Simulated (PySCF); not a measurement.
Match the calculated data to a structure.

All candidates are C4H4FNSe.

| technique | computed result |
| --- | --- |
| Rotational structure | rotational constants A, B, C: 2.667, 1.417, 1.365 GHz [PBE0-D3(BJ)/def2-SVP] |
| UV, strongest line | among the 6 lowest singlet transitions: S4 at 6.02 eV (206 nm, f = 0.094) [TDDFT PBE0/def2-SVPD] |
| Dipole | 4.16 D [PBE0/def2-SVPD] |
| Polarisability | 76.5 au [PBE0/def2-SVPD] |
| UV, first state | lowest singlet excitation: 3.82 eV (325 nm, f = 0.001) [TDDFT PBE0/def2-SVPD] |

Gas-phase values; electronic properties from PySCF, density fitting. Levels stand in brackets. The structure is a single PBE0-D3(BJ)/def2-SVP conformer in the gas phase; no vibrational or solvent corrections. Relativistic effects, spin–orbit coupling among them, are left out although an element past zinc is present.

Question: Which candidate is it?
A. `C[Se]/C(F)=C/C#N`
B. `FCc1cn[se]c1`
C. `Cc1[se]ncc1F`
D. `FCc1c[se]cn1`
E. `N#C[C@]1(F)CC[Se]1`

Answer: E. It is `N#C[C@]1(F)CC[Se]1`. Numbering: `[N:1]#[C:2][C@:3]1([F:4])[CH2:5][CH2:6][Se:7]1`. S1 is mainly HOMO→LUMO (weight 0.98); the largest Löwdin shares of the orbital it empties are 0.73 on the selenium bonded to 2 C, 0.09 on the sp3 carbon bound to selenium and 0.07 on the sp3 C–F carbon, of the orbital it fills 0.53 on the selenium bonded to 2 C, 0.17 on the sp3 C–F carbon, 0.10 on the sp3 carbon bound to selenium and 0.06 on the nitrile carbon. The optimised geometry has point group C1 and is an asymmetric top.

The others, at the same levels:
- `FCc1cn[se]c1` fails: its computed lowest singlet excitation is 5.15 eV (241 nm, f = 0.126) (against 3.82 eV), rotational constant A is 5.353 GHz (against 2.667 GHz) and smallest rotational constant is 0.875 GHz (against 1.365 GHz).
- `Cc1[se]ncc1F` fails: its computed lowest singlet excitation is 4.83 eV (257 nm, f = 0.003) (against 3.82 eV), rotational constant A is 3.116 GHz (against 2.667 GHz) and smallest rotational constant is 1.080 GHz (against 1.365 GHz).
- `FCc1c[se]cn1` fails: its computed lowest singlet excitation is 5.20 eV (238 nm, f = 0.000) (against 3.82 eV), rotational constant A is 4.808 GHz (against 2.667 GHz) and smallest rotational constant is 0.867 GHz (against 1.365 GHz).
- `C[Se]/C(F)=C/C#N` fails: its computed lowest singlet excitation is 4.51 eV (275 nm, f = 0.174) (against 3.82 eV), strongest line among the 6 lowest singlet transitions is S5 at 6.24 eV (199 nm, f = 0.236) (against S4 at 6.02 eV) and static isotropic polarisability is 87.9 au (against 76.5 au).

Each candidate is one conformer, not necessarily the lowest. The conformers computed, where there is a choice (atom-mapped SMILES and torsion angles):
- `[F:1][CH2:2][c:3]1[cH:4][n:5][se:6][cH:7]1`: F1–C2–C3–C4 -82°
- `[F:1][CH2:2][c:3]1[cH:4][se:5][cH:6][n:7]1`: F1–C2–C3–C4 2°
- `[CH3:1][Se:2]/[C:3]([F:4])=[CH:5]/[C:6]#[N:7]`: C1–Se2–C3–F4 -29°

Wall time of the runs with 11 atoms in the input: TDDFT PBE0/def2-SVPD (5 runs), 35 to 89 s each; PBE0-D3(BJ)/def2-SVP geometry optimisation (4 runs), 52 s to 2 min each. They ran on one thread (processor not recorded). This isn't a like-for-like benchmark.
